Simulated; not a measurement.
Reaction (formal exchange of groups at a C–Ge bond): `S=C[CH2][GeH3]` + CH₄ → `CCC=S` + GeH₄

Program: an electronic-structure code. Geometries: PBE0-D4/def2-TZVP. ΔE: electronic, gas phase. CCSD(T)/CBS is the MP2 limit (def2-TZVPP, def2-QZVPP) plus CCSD(T) − MP2 in def2-TZVPP, frozen cores. This one scheme is used for every species. Functionals use def2-TZVPP. For Ge outer-core shells are correlated without core-valence functions, which leaves a few kJ/mol of doubt a bond. Scalar relativity is left out up to krypton. One conformer a species, not always the lowest.

(1) Is it downhill or uphill in electronic energy at CCSD(T)/CBS, and by how much? (Best estimate.)

(2) What do these levels give: BLYP-D4, ωB97M-V, BLYP, RPA@PBE/def2-TZVPP, MP2/def2-QZVPP, CCSD/CBS(def2)? (Best estimate.)

(3) What do rigid-rotor, harmonic-oscillator terms from PBE0-D4/def2-TZVP frequencies (298.15 K, 1 bar) make of the CCSD(T)/CBS value? (An estimate is asked.)

Largest T1 diagnostic among the species: 0.015.

Answers

(1) The program gave: Uphill: ΔE = +10.2 kcal/mol.

(2) The program gave: BLYP-D4 10.9, ωB97M-V 9.5, BLYP 9.8, RPA@PBE/def2-TZVPP 9.0, MP2/def2-QZVPP 11.5, CCSD/CBS(def2) 9.7 kcal/mol.

(3) Computed: ΔZPE = -0.2 kcal/mol, ΔH = +9.6 kcal/mol, ΔS = -2 J/(mol·K), ΔG = +9.7 kcal/mol.

At CCSD(T), def2-SVP lies −4.3 kcal/mol from the extrapolated value and def2-TZVPP −0.5 kcal/mol. From BLYP to BHLYP (50 % exact exchange), in def2-TZVPP and without D4, ΔE moves by −1.3 kcal/mol.

Wall-clock times of runs on species here (5 to 10 atoms): BLYP-D4/def2-TZVPP single point (4 runs), 0.25 to 2.1 s each; PBE0-D4/def2-TZVP vibrational analysis (4 runs), 1.7 s to 2.3 min each. They ran on 2 to 4 threads of AMD EPYC 7B13 (where recorded). Some hosts were shared with other jobs. The program was a development build.
